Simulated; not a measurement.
Pulling on the Se3–H4 bond in CdFHSe (SMILES [F][Cd][SeH]) (multiplicity 1 held, fragments rigid). Energies count from the point at 1.473 Å.
Geometry at that point (charge 0, multiplicity 1):
```xyz
4

Cd     0.41821    -0.53976     0.29033
F      1.52317    -1.95749     1.06506
Se    -0.97101     1.21880    -0.70555
H     -0.76840     2.08677     0.46765
```

R- and RO- levels are restricted; in cc, def2 and unpolarised 6-31G sets they are followed outwards from rest. Active spaces are followed from a long bond inwards. Levels need not reach the same state.

Cores are frozen in the correlated methods. Filled d and f shells under p-block atoms count as core.

Run with an electronic-structure code. Values without a source in brackets are computed. In def2 rows elements past Kr take small-core potentials, without spin–orbit coupling.

R-PBE/def2-TZVPP gives 114.53 kcal/mol for the energy at R = 4.715 Å.

Problem. Predict the shift from PBE, with its sign, for: R-r2SCAN/def2-TZVPP, R-B3LYP/def2-TZVPP, R-wB97X-V/def2-TZVPP, R-MP2/def2-TZVPP, R-CCSD(T)/def2-TZVPP, SC-NEVPT2 on CASSCF(4,3)/def2-TZVPP, FIC-MRCISD+Q on CASSCF(4,3)/def2-TZVPP.

Solution. R-r2SCAN/def2-TZVPP 9.16; R-B3LYP/def2-TZVPP 10.54; R-wB97X-V/def2-TZVPP 43.73; R-MP2/def2-TZVPP -11.24; R-CCSD(T)/def2-TZVPP -41.53; SC-NEVPT2 on CASSCF(4,3)/def2-TZVPP -34.85; FIC-MRCISD+Q on CASSCF(4,3)/def2-TZVPP -32.22 kcal/mol. 3 of 7 lie above PBE; the widest gap is to R-wB97X-V/def2-TZVPP. Restricted coupled cluster breaks down at so long a bond: the R-CCSD(T) value, which falls below both multireference ones, reflects a failure of the method and is not the bond's true energy.

Doubts at one or more of the structures used: a restricted determinant that unrestricted orbitals would lower (R-PBE/def2-TZVPP, R-r2SCAN/def2-TZVPP, R-B3LYP/def2-TZVPP, R-wB97X-V/def2-TZVPP, R-MP2/def2-TZVPP, R-CCSD(T)/def2-TZVPP); other coupled-cluster roots lie near (R-CCSD(T)/def2-TZVPP); active orbitals that take no part (SC-NEVPT2 on CASSCF(4,3)/def2-TZVPP, FIC-MRCISD+Q on CASSCF(4,3)/def2-TZVPP).
